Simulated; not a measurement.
Reactions of CH₄O₂Sn, SMILES `O=C[O][SnH3]`.

Computed with an electronic-structure code on PBE0-D4/def2-TZVP structures; ΔE is electronic, products minus reactants. CCSD(T)/CBS adds triple-zeta CCSD(T) − MP2 to the extrapolated MP2 energy (def2 sets, frozen cores). This one scheme is used for every species, atoms too. DFT in def2-TZVPP. Open shells (•) are unrestricted, without spin–orbit coupling. Spin–orbit coupling would lower the free atoms: a little for C, O; strongly for Sn. def2 core potentials past Kr. Bonds to Br, Sn are less sure, by a few kJ/mol each and by 10 to 20 or more in all where they break to atoms, as the def2 sets lack core-valence functions. Scalar relativity is left out up to krypton. Each species was taken in one conformer, which may not be the lowest. Close contacts that the SMILES don't draw, and that count in the energies: O···Al 2.06 Å in `C[CH]([AlH2])OC=O`.

```
                                                           reaction  PBE0-D4 (kJ/mol)  PBE-D4 (kJ/mol)  CCSD(T)/CBS(def2) (kJ/mol)
                       `O=C[O][SnH3]` + HBr → `[Br][SnH3]` + `O=CO`               -66              -59                         -57
             `O=C[O][SnH3]` + `OB(O)S` → `O=COB(O)S` + `[OH][SnH3]`                46               46                          46
                            `O=C[O][SnH3]` → C• + 4 H• + 2 O• + Sn•              2738             2832                        2773
 `O=C[O][SnH3]` + `CC([SiH3])CO` → `C[CH]([SiH3])[SnH3]` + `O=COCO`                62               63                          68
   `O=C[O][SnH3]` + `C[CH2][AlH2]` → `[SnH4]` + `C[CH]([AlH2])OC=O`               117              115                         126
                                    `O=C[O][SnH3]` → `C[O][Sn][OH]`              -107             -115                        -121
                    `O=C[O][SnH3]` + `FCS` → `FC[S][SnH3]` + `O=CO`               -19              -16                         -11
                        `O=C[O][SnH3]` + H–F → `[F][SnH3]` + `O=CO`               -10              -11                          -1
                    `O=C[O][SnH3]` + `OCO` → `OC[O][SnH3]` + `O=CO`                40               39                          41
`O=C[O][SnH3]` + `O[SiH2][SiH3]` → `[SiH3][SiH2][O][SnH3]` + `O=CO`                 9               13                           9
```

Largest T1 diagnostic: 0.017, for `C[O][Sn][OH]`.

Wall times of runs on species here (2 to 15 atoms): PBE-D4/def2-TZVPP single point (22 runs), 0.2 to 5 s each on 2 to 4 threads, plus one NVIDIA H100 GPU for one of the runs; PBE0-D4/def2-TZVPP single point (22 runs), 0.15 to 6 s each on 2 to 4 threads, plus one NVIDIA H100 GPU for one of the runs; PBE0-D4/def2-TZVP relaxation (22 runs), 0.76 to 95 s each on 2 to 4 threads, plus one NVIDIA H100 GPU for 2 of the runs; PBE0-D4/def2-TZVP vibrational analysis (15 runs), 1.2 s to 4.2 min each on 2 to 4 threads. They ran on various AMD EPYC, Arm Neoverse and Intel Xeon processors (where recorded). Some hosts and some GPUs were shared with other jobs. The program was a development build.
